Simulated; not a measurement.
A set of 12 reactions (redistribution), with CCSD(T)/CBS values in kJ/mol:

```tsv
reaction	ΔE
`C[SiH2]C[SiH2]O` + `FBS` → `C[SiH2]F` + `O[SiH2]CBS`	-23.9
`C[O][Mg][Cl]` + `[NH]=[Mo](=[NH])([NH2])[F]` → `C[O][Mg][NH2]` + `[NH]=[Mo](=[NH])([F])[Cl]`	81.1
`C[O][Ge]([F])([Cl])[SeH]` + `C[O][SnH2][SH]` → `C[O][Ge]([F])([SH])[Cl]` + `C[O][SnH2][SeH]`	-14.2
`C=N[SiH2][AlH][SiH3]` + `CC[SiH3]` → `[SiH3][CH2][AlH][SiH3]` + `C=N[SiH2]C`	-65.4
`C[SiH2]C[SiH2]F` + `B[NH][GeH3]` → `BN[SiH2]F` + `C[SiH2][CH2][GeH3]`	-39.7
`C[O][Mg][Cl]` + `[CH3][Sn][Br]` → `[Cl][Mg][Br]` + `C[O][Sn][CH3]`	0.4
`C[SiH2]S[SiH](Cl)Cl` + `C[SiH2][GaH2]` → `C[SiH2][SiH](Cl)Cl` + `C[SiH2][S][GaH2]`	-30.7
`C[Si](F)([SiH3])[SiH3]` + `CB([SiH3])S` → `CB([SiH3])[SiH3]` + `C[Si](F)([SiH3])S`	40.2
`BBC` + `B[SiH]([SiH3])Cl` → `CB[SiH]([SiH3])Cl` + `BB`	-11.1
`FB1CO1` + `BOCO[SiH3]` → `BOB1CO1` + `FCO[SiH3]`	29.9
`[F][Ge][F]` + `C[SiH](C)C#N` → `[CH3][Ge][F]` + `C[SiH](F)C#N`	13.3
`C[SiH2]C[SiH2]F` + `FB(F)O[SiH3]` → `F[SiH2]C[SiH2]F` + `CB(F)O[SiH3]`	-7.0
```

Gas-phase electronic energies from the program, PBE0-D4/def2-TZVP geometries. CCSD(T)/CBS is the MP2 limit (def2-TZVPP, def2-QZVPP) plus CCSD(T) − MP2 in def2-TZVPP, frozen cores. This one scheme is used for every species. Functionals use def2-TZVPP. B3LYP here is the variant with VWN-RPA as its local correlation; programs differ in this. Elements past krypton have def2 core potentials. For Br, Ga, Ge, Mg, Mo, Se, Sn outer-core shells are correlated without core-valence functions, which leaves a few kJ/mol of doubt a bond. Scalar relativity is left out up to krypton. Each species was taken in one conformer, which may not be the lowest.

**Question.** Give the mean, mean absolute and largest difference (level minus CCSD(T)/CBS, kJ/mol) for: PBE-D4, r2SCAN-D4, PBE0-D4, B3LYP-D4, B2PLYP, PBE, PBE0, B3LYP, HF/def2-TZVPP, CCSD/def2-TZVPP, HF/def2-QZVPP, MP2/def2-QZVPP, HF/CBS(def2), CCSD/CBS(def2). (Estimate.)

**Answer.** The program gave:
```tsv
level	mean	mean absolute	largest
PBE-D4	4.9	6.3	15.7
r2SCAN-D4	1.8	3.1	8.8
PBE0-D4	3.9	4.6	10.9
B3LYP-D4	2.6	3.2	8.1
B2PLYP	0.6	1.8	5.1
PBE	4.3	5.4	15.0
PBE0	3.4	4.0	10.2
B3LYP	1.8	3.2	5.9
HF/def2-TZVPP	-0.9	5.9	18.9
CCSD/def2-TZVPP	0.9	2.0	3.9
HF/def2-QZVPP	-1.2	6.2	18.9
MP2/def2-QZVPP	-1.4	3.2	-14.3
HF/CBS(def2)	-1.2	6.3	18.9
CCSD/CBS(def2)	-0.3	1.5	3.5
```

The largest T1 diagnostic in the set is 0.022, for `[NH]=[Mo](=[NH])([NH2])[F]` (customary mark 0.02).

CCSD(T)/CBS is a level of theory with its own doubt, and the functionals carry their triple-zeta basis error, so these figures describe this set and don't rank the functionals.

Wall times of runs on species here (3 to 15 atoms): PBE-D4/def2-TZVPP single point (46 runs), 0.5 to 6.5 s each on 2 to 4 threads, plus one NVIDIA H100 GPU for 7 of the runs; r2SCAN-D4/def2-TZVPP single point (46 runs), 0.95 to 9.5 s each on 2 to 4 threads, plus one NVIDIA H100 GPU for 7 of the runs; PBE0-D4/def2-TZVP relaxation (46 runs), 2.6 s to 4 min each on 2 to 4 threads, plus one NVIDIA H100 GPU for 10 of the runs; PBE0-D4/def2-TZVP vibrational analysis (33 runs), 3.8 s to 7.6 min each on 2 to 4 threads, plus one NVIDIA H100 GPU for 3 of the runs. They ran on various AMD EPYC, Arm Neoverse and Intel Xeon processors (where recorded). Some hosts and some GPUs were shared, so the times are rough. The program was a development build.
